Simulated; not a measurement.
1,2-elimination

Start structure (CH₇BN₂, closed shell), relaxed at PBE0-D4/def2-TZVP:

```xyz
11
angstrom
B 0.1621 -0.0814 0.0988
N 1.4632 0.4114 -0.1634
N -0.0217 -1.2099 0.9338
H 0.7260 -1.7243 1.3639
C -1.0917 0.6155 -0.5678
H 2.3071 0.0022 0.1958
H 1.6223 1.2099 -0.7488
H -0.9316 -1.5786 1.1384
H -1.9955 0.5216 0.0400
H -1.3108 0.1531 -1.5364
H -0.9296 1.6804 -0.7543
```

The step: CH₇BN₂ ([CH3][B]([NH2])[NH2]) → CH₄BN ([CH3][B][NH]) + NH₃ (still joined by a long B–N bond); bonds formed: N2–H4; bonds broken: N3–H4; bonds weakened to dative contacts: B1–N2. Basis: def2-TZVPP and def2-QZVPP; cores frozen in the correlated methods. Extrapolation: Hartree–Fock as exp(−7.88 √X), correlation as X^−2.97. Energies below are by CCSD(T) at an estimated basis limit (MP2 extrapolated from triple and quadruple zeta, plus CCSD(T) − MP2 in triple zeta).

Task: What are the electronic barrier and the energy of the step, from the start structure to the end structure? (Judge from chemistry; the value comes from the calculation.)

Result: The calculation gives: Barrier 247.4 kJ/mol; step energy 196.0 kJ/mol (uphill); reverse barrier, their difference, 51.4 kJ/mol. Barrier and step energy count from the start structure, the reverse barrier from the end structure.

The saddle point: One imaginary mode of 1503i cm⁻¹.
```tsv
pair	start (Å)	saddle (Å)	end (Å)
N2–H4	2.73	1.23	1.02
B1–N2	1.42	1.59	1.65
N3–H4	1.00	1.39	2.22
```

Zero-point energy (harmonic, PBE0-D4): ZPE is 248.7 kJ/mol at the start and 236.9 kJ/mol at the saddle, so the barrier goes from 247.4 to 235.6 kJ/mol.

T1 diagnostic: at most 0.014.

Labels in which every atom is bracketed show which atoms are joined, not bond orders.

For scale, one of the runs: CCSD(T)/def2-TZVPP, 222 basis functions, launched by `dft run in.yaml --threads 4 --pin off --events-out ev --progress --plain --max-ram 9574MiB`. Hardware: 4 CPU threads of an Intel Xeon, shared host. Wall time 74 s; peak host memory 3.7 GiB.
